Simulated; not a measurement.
One change: `C=[C]([AlH2])[SiH2]O` becomes `C=[C]([AlH2])S`.

PBE0-D4/def2-TZVP geometries, multiplicity 1. Each molecule was computed in one conformer, which needn't be the lowest.

```tsv
property	`C=[C]([AlH2])[SiH2]O`
size of the dipole moment (ωB97M-V/def2-TZVPP) / D	0.95
zero-point energy (PBE0-D4/def2-TZVP) / kJ/mol	201.8
HOMO–LUMO gap (PBE/def2-TZVPP) / eV	3.78
HOMO energy (PBE0/def2-TZVPP) / eV	-7.60
LUMO energy (ωB97M-V/def2-TZVPP) / eV	0.02
LUMO energy (PBE0/def2-TZVPP) / eV	-1.73
```

Problem. Give the same properties after the change, and the shifts. (Estimate.)

Solution. The calculation gave: 
```json
{"property": "size of the dipole moment (ωB97M-V/def2-TZVPP) / D", "`C=[C]([AlH2])S`": "0.77", "shift": "-0.18"}
{"property": "zero-point energy (PBE0-D4/def2-TZVP) / kJ/mol", "`C=[C]([AlH2])S`": "143.8", "shift": "-58.0"}
{"property": "HOMO–LUMO gap (PBE/def2-TZVPP) / eV", "`C=[C]([AlH2])S`": "2.91", "shift": "-0.87"}
{"property": "HOMO energy (PBE0/def2-TZVPP) / eV", "`C=[C]([AlH2])S`": "-6.56", "shift": "1.04"}
{"property": "LUMO energy (ωB97M-V/def2-TZVPP) / eV", "`C=[C]([AlH2])S`": "-0.15", "shift": "-0.17"}
{"property": "LUMO energy (PBE0/def2-TZVPP) / eV", "`C=[C]([AlH2])S`": "-1.83", "shift": "-0.10"}
```

With PBE0 the HOMO rises by 1.04 eV and the LUMO falls by 0.10 eV, so the gap narrows by about 1.14 eV. PBE moves the HOMO by 0.87 eV and ωB97M-V by 1.10 eV. The zero-point energy changes by -58.0 kJ/mol with -9 modes. Dipoles are sizes alone; their direction can turn.

Positive LUMOs are unbound, so they and the gaps depend on the basis.

Wall times of runs on species here (9 to 12 atoms): PBE0-D4/def2-TZVPP single point (2 runs), 3.1 to 3.5 s each; B97M-V/def2-TZVPP single point (2 runs), 9.5 to 11 s each; wB97M-V/def2-TZVPP single point (2 runs), 13 s each; PBE0-D4/def2-TZVP relaxation (2 runs), 23 s to 2.8 min each; PBE0-D4/def2-TZVP vibrational analysis (2 runs), 2 to 2.9 min each. They ran on 2 to 4 threads of Arm Neoverse V2 (where recorded). Some hosts were shared, so the times are rough. The program was a development build.
